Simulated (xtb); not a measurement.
xtb input:

```bash
xtb mol.xyz --gfn 1 --opt tight --chrg 0 --uhf 1
```
mol.xyz:
```
2

Te    -0.00000000    -0.00000000    -0.57649326
Cl     0.00000000     0.00000000     1.76339116
```

Problem. Predict the final energy.

Solution. -7.99400 Eh (GFN1-xTB).
